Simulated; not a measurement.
Two structures, one formula

The two ends of one reaction step of CH$_{7}$BOS, closed shell (PBE0-D4/def2-TZVP).

A:

B1  (-0.839, 0.387, -0.626)
O2  (0.311, 0.111, 0.537)
C3  (0.747, -1.242, 0.718)
H4  (-1.877, 0.340, -0.028)
H5  (-0.645, -0.472, -1.449)
H6  (1.034, 0.700, 0.267)
S7  (-0.338, 2.051, -1.326)
H8  (1.481, -1.273, 1.522)
H9  (-0.135, -1.813, 0.997)
H10  (1.161, -1.636, -0.211)
H11  (-0.899, 2.845, -0.400)
(Å)

B:

| atom | x (Å) | y (Å) | z (Å) |
| --- | --- | --- | --- |
| B1 | -1.2170 | -0.2590 | -0.4079 |
| O2 | -0.5716 | -0.5484 | 0.7390 |
| C3 | 0.6253 | -1.2926 | 0.7446 |
| H4 | -2.2324 | 0.3677 | -0.3121 |
| H5 | -0.8363 | -0.7191 | -1.4516 |
| H6 | 1.3918 | 1.9660 | -0.7867 |
| S7 | 0.1338 | 2.3526 | -1.0485 |
| H8 | 1.4443 | -0.6568 | 1.0924 |
| H9 | 0.5203 | -2.1302 | 1.4374 |
| H10 | 0.8632 | -1.6732 | -0.2532 |
| H11 | -0.1212 | 2.5930 | 0.2466 |

Basis: def2-TZVPP; cores frozen in the correlated methods. B3LYP uses VWN-RPA correlation.

Which structure is lower at CCSD(T), and by how much? (Judge from chemistry; the value comes from the calculation.)

The calculation gives: B, by 0.173 eV (electronic energy, against the other). By their contacts, A is CH₇BOS ([CH3][OH][BH2][SH]) and B is a complex of CH₅BO ([BH2][O][CH3]) + H₂S.

Do the other methods give the same order? (Judge from chemistry; the calculation decides.)

By the calculation: Not all: SPW92 gives the other order.

```json
{"method": "SPW92", "E(B) − E(A) (eV)": "0.152"}
{"method": "PBE-D4", "E(B) − E(A) (eV)": "-0.084"}
{"method": "BLYP-D4", "E(B) − E(A) (eV)": "-0.303"}
{"method": "r2SCAN-D4", "E(B) − E(A) (eV)": "-0.112"}
{"method": "B97M-V", "E(B) − E(A) (eV)": "-0.186"}
{"method": "PBE0-D4", "E(B) − E(A) (eV)": "-0.064"}
{"method": "B3LYP-D4", "E(B) − E(A) (eV)": "-0.269"}
{"method": "r2SCAN0-D4", "E(B) − E(A) (eV)": "-0.092"}
{"method": "BHLYP-D4", "E(B) − E(A) (eV)": "-0.269"}
{"method": "CAM-B3LYP-D4", "E(B) − E(A) (eV)": "-0.234"}
{"method": "wB97X-V", "E(B) − E(A) (eV)": "-0.158"}
{"method": "wB97M-V", "E(B) − E(A) (eV)": "-0.165"}
{"method": "B2PLYP", "E(B) − E(A) (eV)": "-0.238"}
{"method": "PBE-QIDH", "E(B) − E(A) (eV)": "-0.058"}
{"method": "RPA on PBE", "E(B) − E(A) (eV)": "-0.243"}
{"method": "HF", "E(B) − E(A) (eV)": "-0.504"}
{"method": "MP2", "E(B) − E(A) (eV)": "-0.104"}
{"method": "CCSD", "E(B) − E(A) (eV)": "-0.217"}
{"method": "CCSD(T)", "E(B) − E(A) (eV)": "-0.173"}
```

The T1 diagnostic stays at or below 0.013.

Labels in which every atom is bracketed show which atoms are joined, not bond orders.

For scale, one of the runs: CCSD(T)/def2-TZVPP, 233 basis functions, launched by `dft run in.yaml --threads 4 --pin off --events-out ev --progress --plain --max-ram 9574MiB`. Hardware: 4 CPU threads of an Arm Neoverse V1, shared host. Wall time 110 s; peak host memory 4.2 GiB.
